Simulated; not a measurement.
All-electron atom: Md LIII in [Kr] 4d10 4f3.

Method: scalar-relativistic Kohn-Sham, PBE, spin-unpolarised, spherical densities, point nucleus; computed with a radial shooting solver on a logarithmic mesh with Libxc functionals.

Energy parts (eV):
| part | energy |
|---|---|
| total | -919491.24 |
| kinetic | 1148482.30 |
| electron-nucleus | -2253575.30 |
| Hartree | 197970.38 |
| exchange-correlation | -12368.62 |

Orbitals (lengths in bohr, moments of r in powers of bohr; r(max) is where P^2 peaks):
1s: occ. 2; eigenvalue (eV) -149234.6; r(max) 0.006740; <1/r> 148.2; <r^4> 1.158e-07; <r> 0.01176
2s: occ. 2; eigenvalue (eV) -30996.26; r(max) 0.04142; <1/r> 34.92; <r^4> 0.00001510; <r> 0.04937
2p: occ. 6; eigenvalue (eV) -25230.27; r(max) 0.03660; <1/r> 27.27; <r^4> 0.00001545; <r> 0.04750
3s: occ. 2; eigenvalue (eV) -9888.350; r(max) 0.1179; <1/r> 12.78; <r^4> 0.0005184; <r> 0.1272
3p: occ. 6; eigenvalue (eV) -8315.228; r(max) 0.1233; <1/r> 10.69; <r^4> 0.0006663; <r> 0.1335
3d: occ. 10; eigenvalue (eV) -7176.137; r(max) 0.1012; <1/r> 9.783; <r^4> 0.0005146; <r> 0.1219
4s: occ. 2; eigenvalue (eV) -4261.382; r(max) 0.2553; <1/r> 5.900; <r^4> 0.008370; <r> 0.2620
4p: occ. 6; eigenvalue (eV) -3712.069; r(max) 0.2747; <1/r> 5.113; <r^4> 0.01138; <r> 0.2814
4d: occ. 10; eigenvalue (eV) -3264.246; r(max) 0.2724; <1/r> 4.698; <r^4> 0.01228; <r> 0.2827
4f: occ. 3; eigenvalue (eV) -2863.915; r(max) 0.2245; <1/r> 4.413; <r^4> 0.009327; <r> 0.2608

The highest occupied level is 4f at -2863.9 eV. The density falls to 0.001 e/bohr^3 at r = 0.83 bohr.

Cost: the calculation behind this took 0.13 s of wall time on one thread (processor not recorded).
